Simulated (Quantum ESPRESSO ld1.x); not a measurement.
Pa69+, configuration [Ar] 3d4. Calculated with ld1.x of Quantum ESPRESSO 7.5: scalar-relativistic Kohn-Sham, PBE, spin-unpolarised, spherical densities, point nucleus.

Normalised radial functions P(r) = r R(r), r in bohr:

| r | 3s |
|---|---|
| 0.0009426 | 0.5559 |
| 0.001054 | 0.5967 |
| 0.00117 | 0.6364 |
| 0.001298 | 0.6776 |
| 0.001452 | 0.7237 |
| 0.001611 | 0.7677 |
| 0.001802 | 0.8160 |
| 0.001999 | 0.8614 |
| 0.002236 | 0.9102 |
| 0.002482 | 0.9548 |
| 0.002754 | 0.9979 |
| 0.00308 | 1.0417 |
| 0.003417 | 1.0785 |
| 0.003822 | 1.1127 |
| 0.004241 | 1.1378 |
| 0.004744 | 1.1554 |
| 0.005264 | 1.1611 |
| 0.005841 | 1.1542 |
| 0.006533 | 1.1301 |
| 0.007249 | 1.0896 |
| 0.008108 | 1.0235 |
| 0.008997 | 0.9386 |
| 0.01006 | 0.8194 |
| 0.01117 | 0.6809 |
| 0.01239 | 0.5147 |
| 0.01386 | 0.3045 |
| 0.01538 | 0.0819 |
| 0.0172 | -0.1838 |
| 0.01908 | -0.4487 |
| 0.02135 | -0.7445 |
| 0.02369 | -1.0172 |
| 0.02628 | -1.2740 |
| 0.0294 | -1.5139 |
| 0.03262 | -1.6828 |
| 0.03648 | -1.7836 |
| 0.04048 | -1.7814 |
| 0.04528 | -1.6568 |
| 0.05024 | -1.4161 |
| 0.05575 | -1.0523 |
| 0.06236 | -0.5327 |
| 0.06919 | 0.0459 |
| 0.07739 | 0.7321 |
| 0.08588 | 1.3784 |
| 0.09605 | 2.0214 |
| 0.1066 | 2.5111 |
| 0.1183 | 2.8489 |
| 0.1323 | 3.0071 |
| 0.1468 | 2.9539 |
| 0.1642 | 2.7014 |
| 0.1822 | 2.3293 |
| 0.2038 | 1.8465 |
| 0.2261 | 1.3860 |
| 0.2509 | 0.9668 |
| 0.2806 | 0.6002 |
| 0.3113 | 0.3524 |
| 0.3482 | 0.1784 |
| 0.3864 | 0.0850 |
| 0.4322 | 0.0336 |
| 0.4796 | 0.0124 |

3s: eigenvalue -9978.9 eV, 2 radial nodes at r = 0.0159, 0.0687 bohr, <r> = 0.144 bohr, 90 % of the charge inside 0.210 bohr.

The calculation behind this took 0.65 s of wall time on one thread (processor not recorded).
